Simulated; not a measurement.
`C[Si](Cl)(Cl)[GeH3]` + `C[Se]BCl` → `C[Se][BH][GeH3]` + `C[Si](Cl)(Cl)Cl` at 500 K and 1 bar (redistribution).

Calculated with an electronic-structure code (gas phase, PBE0-D4/def2-TZVP geometries, no zero-point term in ΔE). CBS: MP2 limit from def2 TZ/QZ plus the TZ coupled-cluster correction, frozen cores. For Ge, Se outer-core shells are correlated without core-valence functions, which leaves a few kJ/mol of doubt a bond. Scalar relativity is left out up to krypton. One conformer a species, not always the lowest.

| species | CCSD(T)/CBS energy (Eh) | H − E (kJ/mol) | S (J/(mol·K)) |
| --- | --- | --- | --- |
| `C[Si](Cl)(Cl)[GeH3]` | -3326.53256 | 226.1 | 482.3 |
| `C[Se]BCl` | -2925.79549 | 174.4 | 387.6 |
| `C[Se][BH][GeH3]` | -4543.88078 | 243.4 | 443.6 |
| `C[Si](Cl)(Cl)Cl` | -1708.45088 | 156.5 | 409.3 |

H − E and S are ideal-gas, rigid-rotor, harmonic terms from PBE0-D4/def2-TZVP, for one conformer and one mirror image of each species. 1 Eh = 2625.50 kJ/mol, R = 8.31446 J/(mol·K).

Question: By hand: ΔE, ΔH, ΔS and ΔG.

Answer: ΔE = (-4543.88078) + (-1708.45088) − (-3326.53256) − (-2925.79549) = -0.00361 Eh = -9.5 kJ/mol. Δ(H − E) = 243.4 + 156.5 − 226.1 − 174.4 = -0.6, so ΔH = -10.1 kJ/mol. ΔS = 443.6 + 409.3 − 482.3 − 387.6 = -17.0 J/(mol·K). ΔG = -10.1 − 500 × (-17.0)/1000 = -1.6 kJ/mol.

Question: By hand: the equilibrium constant, and the temperature at which ΔG would vanish if ΔH and ΔS stayed fixed.

Answer: log₁₀ K = −ΔG/(RT ln 10) = 0.2. ΔG = 0 at ΔH/ΔS = 594 K, though so small a ΔS makes that figure unsure.

TΔS isn't small against ΔH here. The sign of ΔG lies within the doubt. A doubt of 5 kJ/mol in ΔE shifts log₁₀ K by 0.5 here. Other conformers and mirror images would add mixing entropy, several J/(mol·K) or more a flexible species. These are equilibria of isolated gas molecules and say nothing of rates. Largest T1 diagnostic: 0.013 (customary marks: 0.02 for closed shells, 0.045 for open ones).

Wall-clock times of runs on species here (8 to 11 atoms): PBE0-D4/def2-TZVP relaxation (4 runs), 17 s to 2.5 min each; PBE0-D4/def2-TZVP vibrational analysis (4 runs), 91 s to 4.3 min each. They ran on 4 threads of Arm Neoverse V1 or Arm Neoverse V2 (where recorded). Some hosts were shared, and the program was a development build.
